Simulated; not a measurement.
Trial structure: [AlH(OH)]+, start shape: linear at Al, bent at O.

```xyz
4

Al    -0.2198     0.0000     0.6642
H     -0.2198     0.0000     2.2024
O     -0.2198     0.0000    -1.2283
H      0.6593     0.0000    -1.6383
```
Charge +1, spin multiplicity 1.

What does the optimisation end at, by PBE0-D3(BJ)/def2-TZVP, restricted as run?

After 11 energy evaluations the energy has fallen by 20.7 kcal/mol and the intended bonds are there, in a shape that is linear. The end point (C∞v): minimum.

Final geometry:
Distances (Å): Al1–H2 1.544, Al1–O3 1.591, O3–H4 0.954; angles (°): H2–Al1–O3 180.0, Al1–O3–H4 179.8.

Bonds are judged by distance (1.2 times the sum of covalent radii, 1.32 for bridging hydrogen, 1.5 where pieces are held stiffly; atoms across a flat four-ring of two O, N, S or halogen bridges, and doubly bridged s-block atoms, are not joined).
